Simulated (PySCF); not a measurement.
NMR data simulated for an unnamed compound:

1H NMR (600 MHz, computed): δ 6.45 (m, 1H), 6.38 (m, 1H), 6.37 (m, 1H), 5.41 (m, 2H), 5.31 (m, 1H), 5.26 (m, 2H), 0.53 (br s, 1H), 0.04 (br s, 2H).

13C{1H} NMR (computed): δ 146.9 (CH2), 145.8 (CH).

Level of theory: PBE0-D3(BJ)/def2-SVP structure, GIAO PBE0/pcSseg-1 shieldings, in PySCF 2.14 (single conformer, equivalent nuclei averaged, no solvent model, non-relativistic).

Chemical shifts δ = σref − σ; TMS for 1H (σref 31.27) and 13C (σref 184.41), all at this level.

**Question.** Which of these does the molecule contain: a carboxylic acid, a non-aromatic C=C double bond, a CF3 group, an NH or NH2 group, a Si–CH3 group, a vinyl group CH=CH2?

**Answer.** 
- A carboxylic acid: no.
- A non-aromatic C=C double bond: yes.
- A CF3 group: no.
- An NH or NH2 group: yes (δH 0.04 (br s)).
- A Si–CH3 group: no.
- A vinyl group CH=CH2: yes (δC 146.9, 145.8; δH 6.38 (m), 6.45 (m), 6.37 (m)).

The data belong to SMILES [SiH2]1N[SiH2]N[SiH](C=C)N1, C₂H₁₁N₃Si₃; they needn't prove each group on their own.

Carbon signals by region: 2 in the sp2 and nitrile region (100–160 ppm).

The OH or NH signal is concentration- and solvent-dependent in practice; the value given is the gas-phase one. Shifts are as computed. Against solution values, carbons near 30 ppm lie about +2 ppm off and those near 130 ppm about +5 ppm. Of 1309 compounds with measured shifts, 239 miss one by over three times the rms of a fit or turn the order of signals round; such compounds aren't used in these exercises. Multiplicities follow the n + 1 count of equivalent neighbours, as no J values were calculated; m marks all less simple cases, F and P coupling included.

Run time: the PBE0/pcSseg-1 NMR shielding run behind this (19 atoms in its input) took 33 s of wall time on one thread of Arm Neoverse V2, with a peak memory of 1 GiB. The host was shared with other jobs, which can slow a run.
